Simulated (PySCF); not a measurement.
**Electronic structure of Am⁺ (americium, charge +1) at the MN15 level**

Configuration: [Rn] 5f6 7s2, high-spin 7F determinant (an excited configuration). All numbers are calculated (PySCF 2.14, the spin-free X2C one-electron Hamiltonian (Gaussian nucleus), in ANO-RCC-VTZP (9s8p6d4f2g1h, 120 functions)).

- Total energy: -30418.56 hartree
- One-electron energy: -41172.15 hartree
- Hartree (Coulomb) energy: 11290.45 hartree
- Exchange-correlation energy: -536.86 hartree
- ⟨S²⟩: 12.0032
- ⟨L²⟩: 12.032
- Sum of ⟨r⟩: 54.85 bohr
- Sum of ⟨r²⟩: 79.85 bohr²
- Traceless quadrupole moment −½Σ⟨3z² − r²⟩ along its main axis: 0.136 e·bohr²
- Langevin diamagnetic susceptibility: -63.2 ×10⁻⁶ cm³/mol
- Time after the integrals: of the order of 30 core-seconds

```json
{"shell": "1s α", "electrons": "1", "mean orbital energy (eV)": "-125161.4", "spread (eV)": "0", "rms radius, mean of both spins (bohr)": "0.0145"}
{"shell": "1s β", "electrons": "1", "mean orbital energy (eV)": "-125161.4", "spread (eV)": "0", "rms radius, mean of both spins (bohr)": "0.0145"}
{"shell": "2s β", "electrons": "1", "mean orbital energy (eV)": "-23549.9", "spread (eV)": "0", "rms radius, mean of both spins (bohr)": "0.0589"}
{"shell": "2s α", "electrons": "1", "mean orbital energy (eV)": "-23549.9", "spread (eV)": "0", "rms radius, mean of both spins (bohr)": "0.0589"}
{"shell": "2p β", "electrons": "3", "mean orbital energy (eV)": "-19569.3", "spread (eV)": "0.118", "rms radius, mean of both spins (bohr)": "0.0559"}
{"shell": "2p α", "electrons": "3", "mean orbital energy (eV)": "-19569.3", "spread (eV)": "0.115", "rms radius, mean of both spins (bohr)": "0.0559"}
{"shell": "3s β", "electrons": "1", "mean orbital energy (eV)": "-5978.1", "spread (eV)": "0", "rms radius, mean of both spins (bohr)": "0.151"}
{"shell": "3s α", "electrons": "1", "mean orbital energy (eV)": "-5977.7", "spread (eV)": "0", "rms radius, mean of both spins (bohr)": "0.151"}
{"shell": "3p β", "electrons": "3", "mean orbital energy (eV)": "-4891.6", "spread (eV)": "0.547", "rms radius, mean of both spins (bohr)": "0.156"}
{"shell": "3p α", "electrons": "3", "mean orbital energy (eV)": "-4891.2", "spread (eV)": "0.669", "rms radius, mean of both spins (bohr)": "0.156"}
{"shell": "3d α", "electrons": "5", "mean orbital energy (eV)": "-3910.1", "spread (eV)": "0.371", "rms radius, mean of both spins (bohr)": "0.143"}
{"shell": "3d β", "electrons": "5", "mean orbital energy (eV)": "-3910.1", "spread (eV)": "0.439", "rms radius, mean of both spins (bohr)": "0.143"}
{"shell": "4s α", "electrons": "1", "mean orbital energy (eV)": "-1542.3", "spread (eV)": "0", "rms radius, mean of both spins (bohr)": "0.325"}
{"shell": "4s β", "electrons": "1", "mean orbital energy (eV)": "-1541.8", "spread (eV)": "0", "rms radius, mean of both spins (bohr)": "0.325"}
{"shell": "4p α", "electrons": "3", "mean orbital energy (eV)": "-1188.9", "spread (eV)": "0.744", "rms radius, mean of both spins (bohr)": "0.351"}
{"shell": "4p β", "electrons": "3", "mean orbital energy (eV)": "-1188.3", "spread (eV)": "0.827", "rms radius, mean of both spins (bohr)": "0.351"}
{"shell": "4d α", "electrons": "5", "mean orbital energy (eV)": "-827.05", "spread (eV)": "0.668", "rms radius, mean of both spins (bohr)": "0.367"}
{"shell": "4d β", "electrons": "5", "mean orbital energy (eV)": "-826.60", "spread (eV)": "0.763", "rms radius, mean of both spins (bohr)": "0.367"}
{"shell": "4f α", "electrons": "7", "mean orbital energy (eV)": "-454.78", "spread (eV)": "1.010", "rms radius, mean of both spins (bohr)": "0.361"}
{"shell": "4f β", "electrons": "7", "mean orbital energy (eV)": "-454.36", "spread (eV)": "0.941", "rms radius, mean of both spins (bohr)": "0.361"}
{"shell": "5s β", "electrons": "1", "mean orbital energy (eV)": "-366.71", "spread (eV)": "0", "rms radius, mean of both spins (bohr)": "0.662"}
{"shell": "5s α", "electrons": "1", "mean orbital energy (eV)": "-366.58", "spread (eV)": "0", "rms radius, mean of both spins (bohr)": "0.662"}
{"shell": "5p α", "electrons": "3", "mean orbital energy (eV)": "-249.06", "spread (eV)": "1.537", "rms radius, mean of both spins (bohr)": "0.746"}
{"shell": "5p β", "electrons": "3", "mean orbital energy (eV)": "-248.60", "spread (eV)": "1.560", "rms radius, mean of both spins (bohr)": "0.746"}
{"shell": "5d α", "electrons": "5", "mean orbital energy (eV)": "-126.53", "spread (eV)": "0.567", "rms radius, mean of both spins (bohr)": "0.880"}
{"shell": "5d β", "electrons": "5", "mean orbital energy (eV)": "-124.06", "spread (eV)": "1.419", "rms radius, mean of both spins (bohr)": "0.880"}
{"shell": "6s α", "electrons": "1", "mean orbital energy (eV)": "-67.067", "spread (eV)": "0", "rms radius, mean of both spins (bohr)": "1.45"}
{"shell": "6s β", "electrons": "1", "mean orbital energy (eV)": "-64.543", "spread (eV)": "0", "rms radius, mean of both spins (bohr)": "1.45"}
{"shell": "6p α", "electrons": "3", "mean orbital energy (eV)": "-37.000", "spread (eV)": "0.621", "rms radius, mean of both spins (bohr)": "1.80"}
{"shell": "6p β", "electrons": "3", "mean orbital energy (eV)": "-34.708", "spread (eV)": "1.158", "rms radius, mean of both spins (bohr)": "1.80"}
{"shell": "5f α", "electrons": "6", "mean orbital energy (eV)": "-17.613", "spread (eV)": "0.287", "rms radius, mean of both spins (bohr)": "1.38"}
{"shell": "7s α", "electrons": "1", "mean orbital energy (eV)": "-12.094", "spread (eV)": "0", "rms radius, mean of both spins (bohr)": "3.76"}
{"shell": "7s β", "electrons": "1", "mean orbital energy (eV)": "-11.714", "spread (eV)": "0", "rms radius, mean of both spins (bohr)": "3.76"}
```

Spin-orbit coupling, absent here, splits the open shell strongly.

Densities and radii are taken from the X2C orbitals without a picture-change correction, which distorts them close to the nucleus.
